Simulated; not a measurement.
Question: Coulomb parameter of the 5d shell of neutral tantalum in the model configuration [Xe] 4f14 5d4 6s1, as a second difference U = [E(n + 0.25) + E(n - 0.25) - 2 E(n)] / (0.25)^2 with all orbitals relaxed. "Bare": the charge of the atom changes with n. "Screened": the 6s shell takes up the change at fixed total charge, which measures U(5d,5d) + U(6s,6s) - 2 U(5d,6s). Method: scalar-relativistic Kohn-Sham, BLYP, spin-unpolarised, spherical densities, finite nucleus; Fermi nuclear charge, rms radius 5.3507 fm; computed with a radial shooting solver on a logarithmic mesh with Libxc functionals. Estimate both.

Answer: U(bare) = 6.589 eV, U(screened by 6s) = 0.408 eV, against the Slater integral F0(5d,5d) = 10.441 eV with frozen orbitals. The step up makes a negative ion, whose loosely bound charge lowers the bare value.

Cost: 5 timed runs behind this took 0.13 to 0.21 s of wall time each (median 0.13 s), on one thread (processor not recorded).
